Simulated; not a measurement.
Relaxations of different proposals for one formula. [SnH3]−. Multiplicity 1 throughout.

The numbers are results of frozen-core CCSD(T)/def2-TZVPD with def2 ECPs, restricted, not measurements.

```tsv
	start	first stationary point	final structure	point group	ΔE (kcal/mol)
A	trigonal planar	first-order saddle (D3h; trigonal planar; against the end: H–Sn 1.69 against 1.79 Å; sorted bond angles differing by up to 27°)	same bonds, pyramidal, angles summing to 278°	C3v	0.0
B	T-shaped	first-order saddle (D3h; trigonal planar; against the end: H–Sn 1.69 against 1.79 Å; sorted bond angles differing by up to 27°)	same bonds, pyramidal, angles summing to 278°	C3v	0.0
C	pyramidal, angles summing to 284°	minimum	same bonds, pyramidal, angles summing to 278°	C3v	0.0
```

A symmetric start tends to keep its symmetry and may stop on a saddle point; such points were followed down their imaginary modes. ΔE is the electronic energy of the final structure above the lowest one found. Bonds are judged by distance (1.2 times the sum of covalent radii, 1.32 for bridging hydrogen, 1.5 where pieces are held stiffly; atoms across a flat four-ring of two O, N, S or halogen bridges, and doubly bridged s-block atoms, are not joined). An optimiser finds the nearest stationary point, so a lower structure may exist.
Frozen orbitals beyond the core potentials: 4.
